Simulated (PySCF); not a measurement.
## Electron correlation in W⁻ (tungsten, charge -1)

[Xe] 4f14 5d5 6s2, high-spin 6S determinant. Computed with PySCF 2.14 in x2c-TZVPPall with one added diffuse shell each of s, p, d, f type (12s8p8d4f1g, 113 functions), with scalar relativity by spin-free X2C-1e. Frozen: [Xe] 4f14; 7 electrons correlated.

```json
{"level": "CCSD", "correlation energy (mhartree)": "-120.47"}
{"level": "(T)", "correlation energy (mhartree)": "-7.43"}
{"level": "CCSD(T)", "correlation energy (mhartree)": "-127.90"}
```

Diagnostics: T1 = 0.14, D1 = 0.5212, largest double amplitude 0.082.

Is a single reference adequate?

Not fully. T1 exceeds 0.03, a sign that the reference determinant is poor.
